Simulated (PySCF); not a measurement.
Compound: SiHMe2I, C2H7ISi.
Structure used (PBE0-D3(BJ)/def2-SVP), in Å, numbered top down from 1:
```
atom  x, y, z in Å
Si1   -0.2431   -0.4132    0.4626
H2    -0.2811   -0.4737    1.9536
C3     1.5185   -0.4836   -0.1617
H4     2.0156   -1.4100    0.1611
H5     2.0906    0.3737    0.2286
H6     1.5397   -0.4456   -1.2615
C7    -1.1645    1.0881   -0.1668
H8    -2.2032    1.0945    0.1945
H9    -1.1809    1.0973   -1.2672
H10   -0.6675    2.0077    0.1830
I11   -1.4243   -2.4353   -0.3262
```

The closed-shell ground state was solved at several levels (PySCF, density fitting, gas phase). Atoms past krypton carry effective core potentials; spin–orbit coupling is left out.

```json
{"level": "B3LYP/def2-SVPD", "basis functions": "155", "HOMO (eV)": "-7.12", "LUMO (eV)": "-0.50", "gap (eV)": "6.62", "dipole (D)": "2.34"}
{"level": "PBE0/pcSseg-1 (def2-TZVP on I)", "basis functions": "143", "HOMO (eV)": "-7.39", "LUMO (eV)": "-0.15", "gap (eV)": "7.24", "dipole (D)": "2.28"}
```

Question: Estimate the row for B3LYP/pcSseg-1 (def2-TZVP on I), a basis of 143 functions; the other rows only guide the guess.

Answer: HOMO -7.14 eV, LUMO -0.35 eV, gap 6.79 eV, dipole 2.27 D.

Question: Over all these levels, which gives the widest orbital gap and which the narrowest?

Answer: PBE0/pcSseg-1 (def2-TZVP on I) (global hybrid, 25 % exact exchange) has the widest, 7.24 eV, and B3LYP/def2-SVPD (global hybrid, 20 % exact exchange) the narrowest, 6.62 eV. Functional and basis both differ between the two, so the spread mixes both effects.

Question: How far do the dipole and the HOMO energy spread over the levels?

Answer: The dipole runs from 2.27 to 2.34 D (mean 2.29 D) and the HOMO from -7.39 to -7.12 eV.

Wall-clock times with 11 atoms in the input: B3LYP/pcSseg-1 I:def2-TZVP NMR shielding, 13 s; PBE0/pcSseg-1 I:def2-TZVP NMR shielding, 15 s; TDDFT B3LYP/def2-SVPD, 30 s. They ran on one thread (processor not recorded). This isn't a like-for-like benchmark.
